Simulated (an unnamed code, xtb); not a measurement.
PBE against PBE0 for C3H10Ge (SMILES C[CH](C)[GeH3]), multiplicity 1. Each level is taken at its own relaxed geometries (xtb for GFN2-xTB; the unnamed code for the rest; where no basis is named, def2-TZVP; DFT functionals carry a dispersion term only where D3 is named).

The structure compared is the lowest at PBE0 among those that both levels reach and that pass the checks made (modes over 15 cm⁻¹, clear bonding, no singlet with degenerate open orbitals and, where defined, T1 under 0.022 for singlets or 0.03 for open shells and <S²> within 0.1 of the pure value). Its geometry at PBE0:

```xyz
14

C      0.2697     1.5017     0.1541
C      0.1622     0.0101     0.4438
C      1.3152    -0.7693    -0.1756
Ge    -1.5736    -0.7006    -0.1609
H      0.2249     1.7011    -0.9212
H     -0.5312     2.0729     0.6303
H      1.2227     1.9003     0.5181
H      0.1787    -0.1400     1.5294
H      1.3186    -0.6730    -1.2658
H      1.2671    -1.8349     0.0625
H      2.2779    -0.3922     0.1862
H     -1.6995    -2.1980     0.1814
H     -2.7366     0.0585     0.5075
H     -1.6960    -0.5366    -1.6898
```
Charge 0, spin multiplicity 1.

```csv
quantity,GFN2-xTB,PBE,PBE0,PBE − PBE0
mean C–C bond (Å),1.524,1.532,1.523,+0.009
mean C–Ge bond (Å),1.990,1.989,1.971,+0.018
mean C–H bond (Å),1.090,1.102,1.095,+0.007
mean Ge–H bond (Å),1.497,1.552,1.542,+0.010
highest mode (cm⁻¹),3014,3032,3114,-82
harmonic zero-point energy (kcal/mol),71.53,70.82,73.06,-2.24
```

The ab initio and DFT runs are restricted. Only some starts were tried; other isomers or loose complexes may lie lower. Modes are matched by rank, not by symmetry. 

PBE0 is itself an approximate functional, so these are differences between two approximations. Differences are taken before rounding.
The multiplicity was held at 1; other spin states were not compared, and one may lie lower.
Bonds are judged by distance (1.2 times the sum of covalent radii, 1.32 for bridging hydrogen, 1.5 where pieces are held stiffly; atoms across a flat four-ring of two O, N, S or halogen bridges, and doubly bridged s-block atoms, are not joined).
